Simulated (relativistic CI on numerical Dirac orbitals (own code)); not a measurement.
## Bk I: q coefficients and field-shift factors

Calculated at this level of theory: Dirac-Coulomb-Breit CI, orbitals from a KLI potential per configuration, valence Slater integrals scaled by 0.85, P86 correlation energy added to each configuration, derivatives by finite differences, QED left out (own radial code, finite nucleus).

CI space (outside the closed core [Rn]): 5f⁹7s², 5f¹⁰7s, 5f¹¹, 5f⁹8s², 5f¹⁰8s. The list is cut by size and lacks configurations that can hold low levels.

With x = (α/α₀)² − 1 an excitation energy changes as ω = ω₀ + qx; K = 2q/ω₀ is the relative enhancement. Terms are leading LS components, so labels can repeat. The field-shift factor is F = δν/δ⟨r²⟩ for the transition from the lowest level.

Lowest level 5f⁹7s² ⁶H°15/2.

```csv
Level,ω₀ (cm⁻¹),q (cm⁻¹),F (GHz/fm²)
5f⁹7s² ⁶H°13/2,6477.5,6104,2.96
5f⁹7s² ⁶F°11/2,6576.8,423.9,2.4
5f⁹7s² ⁴F°9/2,6655.7,-2073,2.17
5f⁹7s² ⁶H°11/2,10016.2,6769,4.08
5f⁹7s² ⁶H°9/2,11090.4,6405,4.79
5f⁹7s² ⁴D°3/2,11872.5,-2462,3.92
5f⁹7s² ⁶F°7/2,11945.8,4875,4.84
5f⁹7s² ⁶H°7/2,12630.8,5433,5.29
5f⁹7s² ⁶H°5/2,13628.3,5017,5.61
5f⁹7s² ²K°15/2,13740.8,-309,4.63
5f⁹7s² ⁶F°5/2,14471.7,6656,5.92
5f⁹7s² ⁶F°1/2,15088.2,4972,5.89
5f⁹7s² ⁴K°17/2,17871.9,1280,6.02
5f⁹7s² ⁴M°21/2,18504.5,2442,6.22
5f⁹7s² ⁴L°19/2,19111.3,1899,6.37
5f⁹7s² ⁶F°9/2,19155.1,9232,7.41
5f⁹7s² ⁴G°11/2,19482.6,6725,7.18
5f⁹7s² ⁴I°13/2,20192.4,3206,7.28
5f⁹7s² ⁴P°5/2,20586.9,-533.7,6.83
5f⁹7s² ⁶F°3/2,20827.0,5477,7.73
5f⁹7s² ⁴D°7/2,21569.8,3945,7.77
5f⁹7s² ⁴I°11/2,22152.1,2205,7.79
5f⁹7s² ⁴F°9/2,23402.8,1675,8.13
```

Correlation outside the listed configurations is missing or only estimated: errors of thousands of cm⁻¹ between configurations and terms are usual at this charge. Rates and lifetimes follow the computed energies and can be off by large factors. The fine structure of a lone outer electron comes out too small, for d and f at times inverted, and misplaced configurations move strength between like terms.

**Question.** Which transition from the lowest level has the largest |K|?

**Answer.** 5f⁹7s² ⁶H°13/2 at 6477.5 cm⁻¹, K = 1.88.
